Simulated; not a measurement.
Ideal-gas functions of `FB(Cl)CCl` at 600 K and 1 bar, from a frequency run at PBE0-D4/def2-TZVP.

Molar mass 114.74 g/mol, point group C1 (symmetry number 1), electronic degeneracy 1, moments of inertia 103.031, 287.921, 346.438 u Å². Harmonic wavenumbers (cm⁻¹, unscaled): 44, 128, 284, 383, 552, 647, 736, 845, 1071, 1137, 1243, 1379, 1457, 3109, 3180.

Use S(trans) = R[1.5 ln M + 2.5 ln T − 1.1517]; rotational temperatures θ = 24.2544 K / I; S(rot) = R[ln(√π/σ · √(T³/θAθBθC)) + 1.5]; for each mode x = 1.438777 ν̃/T, S = R[x/(eˣ − 1) − ln(1 − e⁻ˣ)] and H = RT x/(eˣ − 1); 1 cm⁻¹ = 0.0119627 kJ/mol; R = 8.31446 J/(mol·K).

**Question.** By hand: the entropy, in J/(mol·K).

**Answer.** Translation 182.5. Rotation: θ = 0.2354, 0.0842, 0.07 K, giving 124.4. Vibration, mode by mode: 27.02, 18.17, 11.67, 9.31, 6.56, 5.45, 4.59, 3.73, 2.44, 2.15, 1.76, 1.36, 1.17, 0.04, 0.04, in all 95.4. Electronic 0.0. Sum 402.3 J/(mol·K).

**Question.** By hand: H − E and G − E in kJ/mol, counted from the electronic energy.

**Answer.** Zero-point energy ½ × 16195 × 0.0119627 = 96.9; thermal vibration 27.4; translation, rotation and pV give 4 RT = 20.0. H − E = 144.3 kJ/mol, and G − E = 144.3 − 600 × 402.3/1000 = -97.1 kJ/mol.

Vibration gives 24 % of the entropy, 45.2 J/(mol·K) of it from the modes under 150 cm⁻¹: soft modes count most, and the harmonic formula is weakest for them. The sum counts one conformer and one mirror image; others add a mixing term.

Wall-clock times of runs on this molecule (7 atoms): PBE0-D4/def2-TZVP relaxation, 40 s; PBE0-D4/def2-TZVP vibrational analysis, 2.5 min. They ran on 2 threads of Arm Neoverse V1. The hosts were shared with other jobs. The program was a development build.
